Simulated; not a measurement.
Results of a calculation; reference values are marked as such.
Au LX, configuration [Ne] 3s1.75 3p6 3d2.25 (fractional occupations, a model configuration). Level of theory: Dirac Kohn-Sham, PBE, spin-unpolarised, spherical densities, finite nucleus; open shells fill j = l - 1/2 first; Fermi nuclear charge, rms radius 5.4371 fm (a radial shooting solver on a logarithmic mesh with Libxc functionals).

Unscreened Slater integrals over Kohn-Sham orbitals (eV). Large and small components are both included. Empty in this configuration: 3d5/2.

F0(3d3/2,3d3/2): 163.02
F2(3d3/2,3d3/2): 83.785
F0(3d3/2,3p3/2): 147.86
F2(3d3/2,3p3/2): 69.379
G1(3d3/2,3p3/2): 70.084
G3(3d3/2,3p3/2): 47.543
F0(3d3/2,3p1/2): 154.68
G1(3d3/2,3p1/2): 81.783
F0(3d3/2,3s1/2): 149.06
G2(3d3/2,3s1/2): 57.438
F0(3d3/2,3d5/2): 160.85
F2(3d3/2,3d5/2): 83.046
G2(3d3/2,3d5/2): 81.135
G4(3d3/2,3d5/2): 52.543
F0(3p3/2,3p3/2): 139.16
F2(3p3/2,3p3/2): 69.137
F0(3p3/2,3p1/2): 144.39
G2(3p3/2,3p1/2): 69.151
F0(3p3/2,3s1/2): 139.93
G1(3p3/2,3s1/2): 90.376
F0(3p3/2,3d5/2): 146.29
F2(3p3/2,3d5/2): 69.700
G1(3p3/2,3d5/2): 71.715
G3(3p3/2,3d5/2): 48.679
F0(3p1/2,3p1/2): 150.58
F0(3p1/2,3s1/2): 145.25
G1(3p1/2,3s1/2): 89.886
F0(3p1/2,3d5/2): 152.85
G3(3p1/2,3d5/2): 53.907
F0(3s1/2,3s1/2): 141.03
F0(3s1/2,3d5/2): 147.49
G2(3s1/2,3d5/2): 58.456
F0(3d5/2,3d5/2): 158.81
F2(3d5/2,3d5/2): 82.448
F4(3d5/2,3d5/2): 53.423

Timing: the calculation behind this took 0.07 s (wall time) on one thread (processor not recorded).
